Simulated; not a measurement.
Values are calculated unless marked as measured or tabulated.
Initial-state core-level shifts of neutral neptunium when its valence configuration changes from [Rn] 5f4 6d1 7s2. Level of theory: scalar-relativistic Kohn-Sham, PBE, spin-unpolarised, spherical densities, point nucleus (a radial shooting solver on a logarithmic mesh with Libxc functionals). Shifts are changes of the shell-averaged eigenvalues in eV (positive: less bound).

\begin{tabular}{lrrrr}
valence & 2p & 4d & 5s & 6s \\ \hline
5f4 6d1.5 7s1.5 & +0.424 & +0.414 & +0.416 & +0.452 \\
5f3 6d1 7s2 7p1 & -7.360 & -7.618 & -7.517 & -5.598 \\
5f3 6d2 7s2 & -4.637 & -4.920 & -4.826 & -2.891 \\
5f3 6d2.5 7s1.5 & -4.087 & -4.381 & -4.287 & -2.338 \\
5f4 7s2 7p1 & -2.511 & -2.483 & -2.483 & -2.573 \\
5f4 6d1 7s1.5 7p0.5 & -0.735 & -0.734 & -0.734 & -0.749 \\
5f3 6d0.5 7s2 7p1.5 & -8.757 & -8.997 & -8.889 & -6.963 \\
5f5 6d1 7s1 & +4.454 & +4.670 & +4.639 & +3.298 \\
5f2 6d1 7s2 7p2 & -15.558 & -16.093 & -15.799 & -11.439 \\
\end{tabular}

Time and hardware: 10 timed runs behind this needed 0.19 to 0.46 s of wall time each (median 0.21 s), on one thread (processor not recorded).
